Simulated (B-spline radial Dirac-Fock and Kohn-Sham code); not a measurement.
Elastic scattering of 138 keV electrons by the free curium atom

The computed values come from a radial B-spline solver: relativistic (Dirac) partial waves in the static field of the Dirac-Fock atom with Furness-McCarthy exchange, without polarisation or absorption potentials.

The run's input, task.json:

```json
{"items": [{
  "Z": 96,
  "q": 0,
  "cfg": [[1, 0, 2], [2, 0, 2], [2, 1, 6], [3, 0, 2], [3, 1, 6], [3, 2, 10], [4, 0, 2], [4, 1, 6], [4, 2, 10], [4, 3, 14], [5, 0, 2], [5, 1, 6], [5, 2, 10], [5, 3, 7], [6, 0, 2], [6, 1, 6], [6, 2, 1], [7, 0, 2]],
  "A": 247,
  "rrms": 5.8153,
  "do": "elastic",
  "energies": [[138000.0, 0]],
  "theta": [0, 10, 20, 30, 40, 50, 60, 70, 80, 90, 100, 110, 120, 130, 140, 150, 160, 170, 180]
}]}
```

Command: `python xray2_run.py task.json out`

| θ (°) | dσ/dΩ (Å²/sr) | Sherman function |
| --- | --- | --- |
| 0 | 436 | 0.000 |
| 10 | 0.0666 | 0.000 |
| 20 | 0.00587 | 0.008 |
| 30 | 0.00139 | 0.034 |
| 40 | 0.000517 | 0.056 |
| 50 | 0.000260 | 0.044 |
| 60 | 0.000158 | -0.013 |
| 70 | 0.000108 | -0.105 |
| 80 | 7.88e-05 | -0.215 |
| 90 | 6.07e-05 | -0.329 |
| 100 | 4.85e-05 | -0.431 |
| 110 | 4.00e-05 | -0.511 |
| 120 | 3.39e-05 | -0.557 |
| 130 | 2.95e-05 | -0.561 |
| 140 | 2.64e-05 | -0.520 |
| 150 | 2.42e-05 | -0.436 |
| 160 | 2.28e-05 | -0.314 |
| 170 | 2.20e-05 | -0.164 |
| 180 | 2.18e-05 | 0.000 |

The total elastic cross section is 0.262 Å², the first transport cross section 0.00127 Å² and the second, weighted with (3/2) sin²θ, 0.00272 Å². The mean deflection is ⟨1 − cos θ⟩ = 0.00484, and 0.087 % of the collisions scatter beyond 90°.
